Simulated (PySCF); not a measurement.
Electron correlation in Ar+ (argon, charge +1)

[Ne] 3s2 3p5, 2P determinant. Computed with PySCF 2.14 in aug-cc-pV(5+d)Z (8s7p6d4f3g2h, 136 functions), with the non-relativistic Hamiltonian (point nucleus). Frozen: [Ne]; 7 electrons correlated.

```
  level  correlation energy (mhartree)
   CCSD                        -214.58
    (T)                          -7.07
CCSD(T)                        -221.65
```

Diagnostics: T1 = 0.0070, D1 = 0.0225, largest double amplitude 0.039.

Task: Is a single reference adequate?

Result: Yes: T1 lies below 0.03 and no double amplitude reaches 0.07.

The PySCF run behind this took 96 s on 2 threads of Arm Neoverse V1. The host was shared with other jobs. Work shared with other runs, such as the integrals, isn't counted.
